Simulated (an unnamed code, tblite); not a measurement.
Removing and adding an electron: C8H24Si9, a nanocrystal cut from zinc blende SiC (hydrogen-capped). Total charge 0; singlet. Geometry: PBE-D4/def2-SVP. The unnamed code, gas phase; energy differences of separate SCF runs; the oxidised species was run as a doublet alone; the reduced species was run as a doublet alone.

```csv
atom,x (Å),y (Å),z (Å)
C1,0.288,2.207,-2.849
C2,-2.149,1.321,-0.417
C3,0.739,-3.114,0.430
C4,-1.651,-1.322,1.071
C5,0.323,-0.471,-1.157
C6,0.738,2.253,0.240
C7,1.172,-0.424,1.826
C8,-1.221,1.433,2.484
Si9,0.590,0.334,-2.860
Si10,0.925,-2.276,-1.264
Si11,-1.509,-0.453,-0.620
Si12,1.078,3.143,-1.401
Si13,-1.077,2.303,0.804
Si14,-1.084,-3.128,0.959
Si15,1.801,-2.212,1.722
Si16,-0.648,-0.372,2.381
Si17,1.357,0.457,0.151
H18,0.685,2.623,-3.801
H19,-0.806,2.401,-2.857
H20,-3.186,1.267,-0.017
H21,-2.220,1.834,-1.399
H22,1.098,-4.164,0.339
H23,-2.725,-1.308,1.369
H24,1.339,2.779,1.019
H25,1.790,0.125,2.574
H26,-2.275,1.472,2.836
H27,-0.610,1.965,3.246
H28,-0.316,-0.324,-3.873
H29,2.016,0.087,-3.286
H30,0.122,-3.019,-2.304
H31,2.372,-2.298,-1.691
H32,-2.326,-1.196,-1.650
H33,0.549,4.556,-1.351
H34,2.568,3.215,-1.624
H35,-1.543,3.736,0.897
H36,-1.915,-3.880,-0.052
H37,-1.239,-3.819,2.292
H38,1.683,-2.890,3.065
H39,3.254,-2.239,1.315
H40,-0.796,-1.046,3.725
H41,2.809,0.446,-0.271
```

The xTB rows come from tblite. Single mean-field runs in def2-TZVP are fitted with def2-universal-jkfit.

```tsv
level	−HOMO (eV)	vertical IE (eV)	−LUMO (eV)	vertical EA (eV)	HOMO–LUMO gap (eV)	IE − EA (eV)	remarks
GFN1-xTB	10.65	12.34	5.78	4.10	4.87	8.24	–
GFN2-xTB	9.81	11.60	5.33	3.60	4.48	8.00	–
PBE-D4/def2-TZVP	6.43	8.31	1.28	-0.19	5.16	8.50	HOMO above zero (-1 doublet)
BLYP-D4/def2-TZVP	6.32	8.28	1.02	-0.35	5.29	8.63	HOMO above zero (-1 doublet)
PBE0-D4/def2-TZVP	7.56	8.86	0.48	-0.51	7.08	9.36	HOMO above zero (-1 doublet)
```

   A HOMO above zero means that the electron is unbound at that level or that self-interaction error raises the level; the energy of removing that electron tells which. Raw xTB energy differences between charge states are shifted by several eV; the methods need an empirical correction for them. Sets without diffuse functions give affinities that are too small. A negative affinity means that the extra electron isn't bound; its size then hangs on the basis.

Wall times with 41 atoms in the input: PBE-D4/def2-TZVP single point in the unnamed code (3 runs), 4.5 to 15 s each on one NVIDIA H100 GPU, with 2 threads; BLYP-D4/def2-TZVP single point in the unnamed code (3 runs), 4.3 to 15 s each on one NVIDIA H100 GPU, with 2 threads; PBE0-D4/def2-TZVP single point in the unnamed code (3 runs), 7 to 24 s each on one NVIDIA H100 GPU, with 2 threads. They ran on 2 threads of AMD EPYC 7R13, plus one NVIDIA H100 GPU. The times give a sense of scale, and aren't a controlled comparison. The hosts and some GPUs were shared, so the times are rough. The unnamed code was a development build.
